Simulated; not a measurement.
Results of a calculation; reference values are marked as such.
Removal energies from the moscovium ion Mc3+, [Rn] 5f14 6d10 7s2, by Delta-SCF beside the eigenvalue of the level emptied. Code: a radial shooting solver on a logarithmic mesh with Libxc functionals. Model: Dirac Kohn-Sham, PBE, spin-unpolarised, spherical densities, finite nucleus; Fermi nuclear charge, rms radius of each element as measured or else 0.836 A^(1/3) + 0.57 fm. Sub-shells are occupied by j as written (lower j first in brackets).

| removed from | final configuration | Delta-SCF (eV) | -eigenvalue (eV) |
|---|---|---|---|
| 7s1/2 | [Rn] 5f14 6d10 7s1 | 48.552 | 43.042 |
| 6d5/2 | [Rn] 5f14 6d(3/2: 4, 5/2: 5) 7s2 | 52.282 | 45.448 |
| 6d3/2 | [Rn] 5f14 6d(3/2: 3, 5/2: 6) 7s2 | 57.637 | 50.523 |
| 6p3/2 | [Hg] 5f14 6p(1/2: 2, 3/2: 3) 6d10 7s2 | 108.75 | 100.66 |

Timing: 5 timed runs behind this took 0.28 s of wall time each, on one thread (processor not recorded).
